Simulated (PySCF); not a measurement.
**How good is the calculation?**

Molfile (atoms numbered from 1):
```
C6H12O
     RDKit          3D

 19 18  0  0  0  0  0  0  0  0999 V2000
    3.5128    0.0879   -0.1805 C   0  0  0  0  0  0  0  0  0  0  0  0
    2.8634   -0.8390    0.5065 C   0  0  0  0  0  0  0  0  0  0  0  0
    1.5332   -0.9736    0.7009 O   0  0  0  0  0  0  0  0  0  0  0  0
    0.6806   -0.0152    0.1055 C   0  0  0  0  0  0  0  0  0  0  0  0
   -0.7572   -0.3714    0.4640 C   0  0  0  0  0  0  0  0  0  0  0  0
   -1.7528    0.6144   -0.1399 C   0  0  0  0  0  0  0  0  0  0  0  0
   -3.1894    0.2543    0.2173 C   0  0  0  0  0  0  0  0  0  0  0  0
    3.0246    0.8934   -0.6980 H   0  0  0  0  0  0  0  0  0  0  0  0
    4.5840    0.0575   -0.2416 H   0  0  0  0  0  0  0  0  0  0  0  0
    3.3832   -1.6392    1.0174 H   0  0  0  0  0  0  0  0  0  0  0  0
    0.8147   -0.0216   -0.9853 H   0  0  0  0  0  0  0  0  0  0  0  0
    0.9290    0.9887    0.4774 H   0  0  0  0  0  0  0  0  0  0  0  0
   -0.9661   -1.3803    0.1043 H   0  0  0  0  0  0  0  0  0  0  0  0
   -0.8531   -0.3800    1.5511 H   0  0  0  0  0  0  0  0  0  0  0  0
   -1.5302    1.6205    0.2226 H   0  0  0  0  0  0  0  0  0  0  0  0
   -1.6402    0.6211   -1.2263 H   0  0  0  0  0  0  0  0  0  0  0  0
   -3.8818    0.9684   -0.2222 H   0  0  0  0  0  0  0  0  0  0  0  0
   -3.4374   -0.7379   -0.1529 H   0  0  0  0  0  0  0  0  0  0  0  0
   -3.3272    0.2612    1.2961 H   0  0  0  0  0  0  0  0  0  0  0  0
  1  2  2  0
  2  3  1  0
  3  4  1  0
  4  5  1  0
  5  6  1  0
  6  7  1  0
  1  8  1  0
  1  9  1  0
  2 10  1  0
  4 11  1  0
  4 12  1  0
  5 13  1  0
  5 14  1  0
  6 15  1  0
  6 16  1  0
  7 17  1  0
  7 18  1  0
  7 19  1  0
M  END
```

The experiment to reproduce: δ 1H H11/H12 3.68; H13/H14 1.61; H15/H16 1.39; H17/H18/H19 0.94 ppm (measured; solution, not stated per compound (mostly CDCl3 or CCl4); Pretsch, Buehlmann, Badertscher, Structure Determination of Organic Compounds, 4th ed. (2009)).

Calculated, not measured (PySCF): NMR shieldings at PBE0/pcSseg-1/GIAO, coordinates at the GFN2-xTB level. Single conformer, no solvent, relativity neglected, averaged over atoms made equivalent by symmetry, fast rotation or ring inversion.

**Question.** What does the calculation give, and how does it compare?

**Answer.** 
Reference values: measured (solution, not stated per compound (mostly CDCl3 or CCl4); Pretsch, Buehlmann, Badertscher, Structure Determination of Organic Compounds, 4th ed. (2009)).
```tsv
atoms	quantity	reference	computed	computed, scaled
H11/H12	δ 1H	3.68	3.60	3.50
H13/H14	δ 1H	1.61	1.73	1.73
H15/H16	δ 1H	1.39	1.23	1.27
H17/H18/H19	δ 1H	0.94	1.14	1.18
```

Computed shifts are σ(ref) − σ with the named reference compound (TMS for H and C) calculated as an isolated molecule at the same level. The measured values may be among those fitted. Shieldings were converted by linear fits to measured shifts (mostly CDCl3, TMS scale, for H and C): 1H (scatter 0.16 ppm rms, 0.17 ppm with the 2 outliers that the fit left out). A few per cent of atoms miss by over 2 rms, more outside the fitted compound classes.

**Question.** How far are the unscaled 1H shifts from the references?

**Answer.** Mean signed difference +0.02 ppm, mean absolute 0.14 ppm over 4 comparisons; the largest is +0.20 ppm at H17/H18/H19 (hydrogen on a methyl carbon).

Time and hardware: the PBE0/pcSseg-1 NMR shielding run behind this (19 atoms in its input) took 23 s (wall time) on one thread (processor not recorded).
